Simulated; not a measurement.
Series: Si29H36 with surface Si-H replaced by Si-NH2. Gas-phase values, no solvent. Each species was relaxed from one start; no search for lower structures was made at this level.

The numbers are results of PBE-D3(BJ)/def2-SVP, not measurements. All candidates: neutral, multiplicity 1.

| Item | Value |
|---|---|
| LUMO | -2.18 eV |
| HOMO–LUMO gap | 2.76 eV |
| vertical ionisation energy (Delta-SCF) | 6.38 eV |

Question: Identify which member has these values.
A. Si29H30(NH2)6 nanodot, groups spread as far apart as possible
B. Si29H32(NH2)4 nanodot, groups spread as far apart as possible
C. Si29H34(NH2)2 nanodot, groups spread as far apart as possible
D. Si29H27(NH2)9 nanodot, groups spread as far apart as possible

Answer: D, Si29H27(NH2)9 nanodot, groups spread as far apart as possible. The others give Si29H34(NH2)2 nanodot, groups spread as far apart as possible: -2.35 eV, 3.17 eV, 7.00 eV; Si29H32(NH2)4 nanodot, groups spread as far apart as possible: -2.25 eV, 3.18 eV, 6.77 eV; Si29H30(NH2)6 nanodot, groups spread as far apart as possible: -2.21 eV, 2.89 eV, 6.55 eV
